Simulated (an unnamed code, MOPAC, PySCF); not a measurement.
Dimer: GeH4 (SMILES [GeH4]) (first 5 atoms) with CH6Si (SMILES C[SiH3]); geometry from B3LYP-D3(BJ)/def2-TZVP, rigid monomers moved along the line of their centres of mass till Ge1···H10 is 4.35 Å.
(charge 0, multiplicity 1):
```json
[
 {"atom": "Ge", "x (Å)": "0.1870", "y (Å)": "-0.1501", "z (Å)": "0.2054"},
 {"atom": "H", "x (Å)": "0.7029", "y (Å)": "-1.1953", "z (Å)": "1.2046"},
 {"atom": "H", "x (Å)": "0.8688", "y (Å)": "-0.3583", "z (Å)": "-1.1547"},
 {"atom": "H", "x (Å)": "0.4969", "y (Å)": "1.2577", "z (Å)": "0.7319"},
 {"atom": "H", "x (Å)": "-1.3327", "y (Å)": "-0.3117", "z (Å)": "0.0450"},
 {"atom": "C", "x (Å)": "-1.3674", "y (Å)": "0.3961", "z (Å)": "5.1795"},
 {"atom": "Si", "x (Å)": "0.3838", "y (Å)": "-0.0041", "z (Å)": "5.7222"},
 {"atom": "H", "x (Å)": "-1.5300", "y (Å)": "1.4750", "z (Å)": "5.1546"},
 {"atom": "H", "x (Å)": "-2.0926", "y (Å)": "-0.0390", "z (Å)": "5.8697"},
 {"atom": "H", "x (Å)": "-1.5753", "y (Å)": "0.0002", "z (Å)": "4.1844"},
 {"atom": "H", "x (Å)": "1.3738", "y (Å)": "0.6514", "z (Å)": "4.8351"},
 {"atom": "H", "x (Å)": "0.6208", "y (Å)": "-1.4675", "z (Å)": "5.6861"},
 {"atom": "H", "x (Å)": "0.6138", "y (Å)": "0.4726", "z (Å)": "7.1082"}
]
```

Monomers are frozen at their geometry in the pair; levels with a basis set take the counterpoise correction. Rows marked so take none.

Cores are frozen in the correlated methods. Filled d and f shells under p-block atoms count as core. CBS(a, b) extrapolates the correlation energy as X⁻³ and adds the Hartree–Fock energy of set b. Rows in 3-21G, 6-31G* carry no dispersion term and start afresh at each structure (6-31G* with six Cartesian d functions); the Pople sets are all-electron and without relativity. MP2/6-31G* freezes PySCF's default core, which leaves 3d correlated. The state reached by AM1, PM6 isn't checked.

Run with the unnamed code; MOPAC for AM1, PM6 (differences of heats of formation); PySCF for 3-21G rows, 6-31G* rows, the dispersion terms. Each number belongs to the level named beside it.

Other levels give for the interaction energy: PBE/def2-TZVPPD -0.13; B3LYP/def2-TZVPPD 0.18; B3LYP-D3(BJ)/def2-TZVPPD -0.42; wB97M-V/def2-TZVPPD -0.37; MP2/CBS(def2-SVPD, def2-TZVPPD) + ΔCCSD(T)/def2-SVPD -0.36 kcal/mol.

Common cheap choices:

```tsv
level	interaction energy (kcal/mol)	less -0.36 (MP2/CBS(def2-SVPD, def2-TZVPPD) + ΔCCSD(T)/def2-SVPD)
AM1	-0.02	0.34
PM6	4.75	5.10
HF/3-21G (no counterpoise)	-0.16	0.20
HF/6-31G* (no counterpoise)	-0.05	0.31
B3LYP/3-21G (no counterpoise)	-0.13	0.23
B3LYP/6-31G* (no counterpoise)	0.00	0.35
M06-2X/6-31G* (no counterpoise)	-0.36	0.00
MP2/6-31G*	-0.16	0.20
```
